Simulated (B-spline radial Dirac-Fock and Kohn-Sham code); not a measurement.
Compton profile of No⁺

System: nobelium as No⁺, [Rn] 5f14 6d1 (an excited configuration).

These are calculated numbers from an atomic code on a B-spline grid; the model is the impulse approximation on configuration-average Dirac-Fock orbitals. pz is in atomic units of momentum; subshell profiles are per electron, for a selection of subshells; open shells are spread over both j values by their weights.

| pz | J total | J 1s1/2 | J 3d3/2 | J 5p3/2 | J 6d5/2 |
| --- | --- | --- | --- | --- | --- |
| 0 | 10.39 | 0.00624 | 0.0213 | 0.142 | 0.602 |
| 0.15 | 10.37 | 0.00624 | 0.0213 | 0.142 | 0.602 |
| 0.21 | 10.34 | 0.00624 | 0.0213 | 0.142 | 0.600 |
| 0.31 | 10.25 | 0.00624 | 0.0213 | 0.142 | 0.586 |
| 0.46 | 10.01 | 0.00624 | 0.0213 | 0.142 | 0.521 |
| 0.67 | 9.461 | 0.00624 | 0.0213 | 0.142 | 0.360 |
| 0.98 | 8.454 | 0.00624 | 0.0213 | 0.140 | 0.159 |
| 1.4 | 7.243 | 0.00624 | 0.0213 | 0.133 | 0.0448 |
| 2.1 | 5.967 | 0.00624 | 0.0213 | 0.109 | 0.00565 |
| 3.1 | 4.621 | 0.00623 | 0.0213 | 0.0619 | 0.00227 |
| 4.5 | 3.043 | 0.00622 | 0.0213 | 0.0194 | 0.00149 |
| 6.5 | 2.000 | 0.00619 | 0.0212 | 0.0115 | 0.000293 |
| 9.5 | 1.327 | 0.00613 | 0.0206 | 0.00595 | 0.000161 |
| 14 | 0.7191 | 0.00600 | 0.0181 | 0.00130 | 5.08e-05 |
| 20 | 0.3679 | 0.00577 | 0.0123 | 0.000898 | 1.30e-05 |
| 30 | 0.1516 | 0.00524 | 0.00451 | 0.000119 | 8.83e-06 |
| 44 | 0.05816 | 0.00437 | 0.000882 | 8.37e-05 | 1.86e-06 |
| 64 | 0.02103 | 0.00314 | 0.000101 | 3.18e-05 | < 1e-6 |
| 93 | 0.007683 | 0.00181 | 7.93e-06 | 5.61e-06 | < 1e-6 |
| 140 | 0.002467 | 0.000750 | < 1e-6 | < 1e-6 | < 1e-6 |

J(0) = 10.39. The 6p3/2 subshell gives the largest part, 15 %.

Mean momentum ⟨p⟩ by subshell (a.u.): 1s1/2 138, 2s1/2 48.9, 2p1/2 62.8, 2p3/2 46.7, 3s1/2 23.7, 3p1/2 28.1, 3p3/2 23.3, 3d3/2 28.0, 3d5/2 26.7, 4s1/2 12.7, 4p1/2 14.4, 4p3/2 12.4, 4d3/2 14.1, 4d5/2 13.5, 4f5/2 15.0, 4f7/2 14.7, 5s1/2 6.63, 5p1/2 7.16, 5p3/2 6.21, 5d3/2 6.40, 5d5/2 6.13, 5f5/2 5.09, 5f7/2 4.90, 6s1/2 2.72, 6p1/2 2.76, 6p3/2 2.15, 6d3/2 1.20, 6d5/2 1.14.
